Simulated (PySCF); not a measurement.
C$_{4}$H$_{9}$O$_{2}$S (SMILES O=S1(=[OH+])CCCC1), charge +1, singlet, geometry from GFN2-xTB. Base run: PySCF with HF/STO-3G.

Input for PySCF:
```python
from pyscf import gto, scf

mol = gto.Mole()
mol.atom = '''
    O     1.51152948    0.46643886   -1.24309723
    S     0.62912650    0.24409693   -0.15893908
    O     1.27185554    0.70569780    1.20618995
    C    -0.98062429    1.07394080   -0.20980790
    C    -1.93264431   -0.10768255   -0.28481530
    C    -1.34456367   -1.23699743    0.57124462
    C     0.08377631   -1.46043585    0.11289643
    H     2.18642629    1.01690896    1.19639492
    H    -1.01882340    1.73861810   -1.06683965
    H    -1.07813283    1.63362773    0.71664594
    H    -2.03764828   -0.44275329   -1.31783511
    H    -2.92128192    0.16891887    0.08009021
    H    -1.35807917   -0.95174420    1.62418067
    H    -1.93697440   -2.14443754    0.45965375
    H     0.72363159   -1.93507359    0.84927960
    H     0.15211376   -1.97965890   -0.84039368
'''
mol.basis = 'sto-3g'
mol.charge = 1
mol.verbose = 4
mol.build()

mf = scf.RHF(mol)
mf.kernel()
```

Each row names what was changed in the base input (with any setting that the change needs).

```csv
change,ΔE vs base (mEh),fitting functions
base,0.000,-
auxbasis = even-tempered beta=2.0,1.045,427
auxbasis = def2-svp-ri,190.7,476
only_dfj = on; auxbasis = def2-universal-jfit,-4.407,444
auxbasis = even-tempered beta=3.0,-10.895,276
auxbasis = autoaux,0.923,561
auxbasis = cc-pvtz-jkfit,-0.001,865
auxbasis = def2-universal-jfit,2031.4,444
auxbasis = cc-pvtz-ri,4.268,878
auxbasis = def2-tzvp-ri,1.923,704
```

A fitting set is made for a task (jfit for Coulomb, jkfit for Coulomb and exchange, ri for correlation) and for a family of orbital bases.
